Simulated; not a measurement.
Values are calculated unless marked as measured or tabulated.
Cf LXXII, 27 electrons, occupied as [Ar] 3d9.

Level of theory: non-relativistic Kohn-Sham, PBE, spin-polarised, spherical densities, point nucleus; open shells are filled with parallel spins first (spin-orbit coupling, left out, can overturn this in heavy ions); relativity is left out, which matters for an element this heavy (a radial shooting solver on a logarithmic mesh with Libxc functionals).

Energy parts (eV):
| part | energy |
|---|---|
| total | -679617.42 |
| kinetic | 679575.05 |
| electron-nucleus | -1443948.59 |
| Hartree | 92717.42 |
| exchange-correlation | -7961.30 |

Orbitals (lengths in bohr, moments of r in powers of bohr; <r^-3> diverges for s and p1/2):
orbital	occ.	eigenvalue (eV)	<r^-3>
1s up	1	-119439.6	-
1s down	1	-119439.5	-
2s up	1	-24897.77	-
2s down	1	-24890.90	-
2p up	3	-24315.29	34510
2p down	3	-24310.30	34520
3s up	1	-9600.064	-
3s down	1	-9594.550	-
3p up	3	-9331.489	8477
3p down	3	-9325.423	8467
3d up	5	-8850.761	1555
3d down	4	-8842.644	1554

The highest occupied level is 3d down at -8842.6 eV. Spin moment in Bohr magnetons: 1. The electron density at the nucleus is 6.769e+05 e/bohr^3.

Timing: the calculation behind this took 0.11 s (wall time) on one thread (processor not recorded).
